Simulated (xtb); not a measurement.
F₂Mg, charge +1, doublet, at a GFN2-xTB geometry (such geometries of metal compounds can be far from the true shape) (a state made from the parent by changing its charge; the spin is typed, not shown lowest). GBSA is requested, but xtb reports a solvation energy of 0 for this run, which is not physical for a cation: the results can't be taken to show an effect of the solvent.

The xtb input:
```
$ xtb mol.xyz --gfn 0 --chrg 1 --uhf 1 --gbsa chcl3 --json

# file mol.xyz
3

Mg     0.02084867    -0.00292335    -0.00700014
F     -0.22416534     1.32081815    -1.17235055
F      0.19636712    -1.31692035     1.18168407
```

Task: What total energy does GFN0-xTB with GBSA(chcl3) in xtb 6.7.1 give?

Result: -6.7674 Eh

Task: Give the partial charges in atom order at the level GFN0-xTB with GBSA(chcl3).

Result: Mg1 0.73, F2 0.14, F3 0.14
